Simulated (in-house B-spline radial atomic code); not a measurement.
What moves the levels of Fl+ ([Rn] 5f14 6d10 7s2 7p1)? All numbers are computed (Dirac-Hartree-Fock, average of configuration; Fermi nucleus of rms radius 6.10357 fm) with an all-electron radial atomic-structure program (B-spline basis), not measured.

Baseline run (computed): total energy -49715.6396 hartree, 1s1/2 at -7424.602 hartree, 7p3/2 at -11.422 eV with <r> = 3.457 bohr.

Scaling the speed of light c (a factor of 100 is close to the non-relativistic limit):

```
c/c0  ΔE (hartree)  7p3/2 level (eV)  7p3/2 <r> (bohr)
 0.9       -3228.2          -11.0681             3.513
0.98       -486.05           -11.362             3.465
1.02        432.78          -11.4765             3.451
 1.5        4658.7          -12.0365             3.419
 100        7027.1           -12.317             3.429
```

Changing the nucleus:

```json
{"nucleus": "Gaussian nucleus of rms radius 6.10357 fm", "ΔE (eV)": "-63.5"}
{"nucleus": "uniform spherical nucleus of rms radius 6.10357 fm", "ΔE (eV)": "11.4"}
{"nucleus": "Gaussian nucleus of rms radius 0.01 fm", "ΔE (eV)": "-5810"}
{"nucleus": "Fermi nucleus of rms radius 5.9815 fm", "ΔE (eV)": "-125"}
{"nucleus": "Fermi nucleus of rms radius 6.2256 fm", "ΔE (eV)": "125"}
```

A larger nucleus binds the electrons less, roughly as the density at the nucleus times the change of the nuclear <r²>. At equal rms radius the shape enters only through higher moments. A radius of 0.01 fm is nearly a point.

(1) The nuclear charge is raised by 0.1. What does the Hellmann-Feynman theorem predict for the energy, and what is found?

Results:

(1) dE/dZ ≈ -Σ<1/r>, which is -1220.16 at the start and -1222.7 at the end; their mean times 0.1 is -122.14 hartree, and the two runs differ by -122.03 hartree. The gap comes from the finite nucleus, inside which the potential is weaker than 1/r.

Time and hardware: 12 timed runs behind this took 1.6 to 4.5 s of wall time each (median 2.1 s), on one thread (processor not recorded).
